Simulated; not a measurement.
Reactions of BClH$_{6}$OSi$_{2}$ (`B[Si](O)([SiH3])Cl`).

Computed with an electronic-structure code on PBE0-D4/def2-TZVP structures; ΔE is electronic, products minus reactants. CCSD(T)/CBS adds triple-zeta CCSD(T) − MP2 to the extrapolated MP2 energy (def2 sets, frozen cores). For As, Ge outer-core shells are correlated without core-valence functions, which leaves a few kJ/mol of doubt a bond. Scalar relativity is left out up to krypton. One conformer a species, not always the lowest. Close contacts that the SMILES don't draw, and that count in the energies: Cl···B 2.33 Å in `B[Si](O)([SiH3])Cl`.

Q: Order these by ΔE at CCSD(T)/CBS, lowest first. (Best estimate.)
A. `B[Si](O)([SiH3])Cl` + `[SH][GeH3]` → `B[S][GeH3]` + `O[SiH]([SiH3])Cl`
B. `B[Si](O)([SiH3])Cl` + `N[SiH2]CO` → `BN[SiH2]CO` + `O[SiH]([SiH3])Cl`
C. `B[Si](O)([SiH3])Cl` + `N=C(O)[SiH3]` → `B/N=C(/O)[SiH3]` + `O[SiH]([SiH3])Cl`
D. `B[Si](O)([SiH3])Cl` + `CCCO` → `BOCCC` + `O[SiH]([SiH3])Cl`
E. `B[Si](O)([SiH3])Cl` + `[SiH3]C[AsH2]` → `B[AsH]C[SiH3]` + `O[SiH]([SiH3])Cl`

A: D (-184.7 kJ/mol), B (-167.1 kJ/mol), C (-140.3 kJ/mol), A (-129.8 kJ/mol), E (-59.4 kJ/mol).

Largest T1 diagnostic: 0.015, for `B/N=C(/O)[SiH3]`.

Wall times of runs on species here (6 to 14 atoms): PBE0-D4/def2-TZVP relaxation (12 runs), 8.5 s to 2.7 min each; PBE0-D4/def2-TZVP vibrational analysis (8 runs), 33 s to 3.5 min each. They ran on 2 to 4 threads of various AMD EPYC, Arm Neoverse and Intel Xeon processors (where recorded). Some hosts were shared, and the program was a development build.
